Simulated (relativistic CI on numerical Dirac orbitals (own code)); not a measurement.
Electric-dipole lines of Mc⁹⁰⁺

Computed by Dirac-Coulomb-Breit CI, orbitals from a KLI potential per configuration, QED by a radiative potential, unscaled Slater integrals (own radial code, finite nucleus).

Configuration list (outside the closed core [Ne]): 3s2 3p6 3d7, 3s2 3p5 3d8, 3s2 3p4 3d9, 3s 3p6 3d8, 3p6 3d9, 3s2 3p6 3d6 4s, 3s 3p5 3d9, 3s2 3p6 3d6 4p, 3s2 3p6 3d6 4d, 3s2 3p4 3d8 4s, 3s2 3p5 3d7 4s, 3s2 3p6 3d6 4f, 3s2 3p6 3d5 4s2, 3s2 3p4 3d8 4p, 3s2 3p6 3d5 4s 4p, 3s2 3p5 3d7 4p, 3s2 3p4 3d8 4d, 3s2 3p6 3d5 4s 4d, 3s2 3p6 3d6 5s, 3s2 3p6 3d5 4p2, 3s2 3p5 3d6 4s2, 3s2 3p5 3d7 4d, 3s 3p5 3d8 4s, 3s2 3p5 3d7 4f, 3s2 3p6 3d6 5p, 3s2 3p6 3d6 5d, 3s 3p6 3d7 4s, 3s2 3p6 3d6 5f, 3s 3p5 3d8 4d, 3s 3p6 3d7 4p, 3s2 3p5 3d7 5s, 3p6 3d8 4s, 3p6 3d8 4p, 3p6 3d7 4s2. Levels of other configurations are missing.

```
λ vac (Å)                      Lower                          Upper   A (s⁻¹)  log gf  S velocity/length
   2.2273     3s2 3p6 3d7 4F_9/2 [1]   3s2 3p5 3d7 4s 2F°_7/2 [183]  1.74e+14    0.02               0.98
   2.2305     3s2 3p6 3d7 4F_9/2 [1]   3s2 3p5 3d7 4s 4F°_9/2 [181]  1.39e+14    0.01               0.98
   2.2428    3s2 3p6 3d7 2H_11/2 [7]  3s2 3p5 3d7 4s 2H°_11/2 [311]  1.71e+14    0.19               0.98
   2.2514     3s2 3p6 3d7 4F_9/2 [1]   3s2 3p5 3d7 4s 2G°_9/2 [165]  1.64e+14    0.10               0.98
   2.2529    3s2 3p6 3d7 2H_11/2 [7]  3s2 3p5 3d7 4s 2I°_13/2 [291]  2.15e+14    0.36               0.98
   2.2547     3s2 3p6 3d7 2D_5/2 [3]   3s2 3p5 3d7 4s 2F°_7/2 [178]  2.05e+14    0.10               0.98
   2.2557     3s2 3p6 3d7 4F_9/2 [1]  3s2 3p5 3d7 4s 4G°_11/2 [157]  1.39e+14    0.10               0.98
   2.2566     3s2 3p6 3d7 4F_9/2 [5]  3s2 3p5 3d7 4s 4G°_11/2 [281]  1.88e+14    0.24               0.98
   2.2586     3s2 3p6 3d7 4F_9/2 [1]  3s2 3p5 3d7 4s 4G°_11/2 [156]  1.49e+14    0.14               0.98
   2.4320     3s2 3p6 3d7 4F_9/2 [1]  3s2 3p6 3d6 4p 2H°_11/2 [120]  1.03e+14    0.04               0.99
   2.4325     3s2 3p6 3d7 4F_9/2 [1]   3s2 3p6 3d6 4p 4F°_9/2 [119]  9.36e+13   -0.08               0.99
   3.1295    3s2 3p6 3d7 2H_9/2 [15]      3s2 3p5 3d8 2F°_7/2 [109]  2.05e+14    0.38               1.00
   3.1469     3s2 3p6 3d7 4F_9/2 [5]       3s2 3p5 3d8 2G°_9/2 [66]  9.46e+13    0.15               1.00
   3.1543  3s2 3p5 3d8 2H°_11/2 [31]       3s2 3p4 3d9 2G_9/2 [216]  2.97e+14    0.65               0.92
   3.1571    3s2 3p6 3d7 2H_11/2 [7]       3s2 3p5 3d8 2G°_9/2 [66]  2.11e+14    0.50               1.00
   3.3039  3s2 3p5 3d8 4G°_11/2 [19]         3s 3p6 3d8 4F_9/2 [89]  2.27e+14    0.57               0.92
   9.8936     3s2 3p6 3d7 4F_9/2 [1]       3s2 3p5 3d8 2F°_7/2 [24]  1.59e+13    0.27               0.98
   9.9963     3s2 3p6 3d7 4F_9/2 [5]       3s2 3p5 3d8 2G°_7/2 [38]  1.27e+13    0.18               0.98
   10.056    3s2 3p6 3d7 2H_11/2 [7]       3s2 3p5 3d8 2G°_9/2 [39]  1.30e+13    0.30               0.97
   10.290     3s2 3p6 3d7 4F_9/2 [1]       3s2 3p5 3d8 4F°_9/2 [22]  8.11e+12    0.11               0.99
```

Terms are leading LS components. Brackets give the number of a level in order of energy, since labels repeat. The list gives strong lines, with weight on those to low levels, among the lowest 400 of 9845 levels, so that lines to higher ones, which can be the strongest, are missing. Levels whose partners in the same complex of configurations lie outside the list can be far off, and so can their lines. Rates are taken at the computed energies, electric ones in the length gauge. A velocity-to-length ratio far from 1 marks an uncertain rate.

At this charge energies of transitions that change n are usually good to better than 1 %, and those within a shell (Δn = 0) to a few per cent.

LS names give the leading component of a level, which can be under half, so a name can repeat, a term be missing and a line seem to break the LS rules.

Timing: the calculation behind this took 9.6 s (wall time) on one thread (processor not recorded).
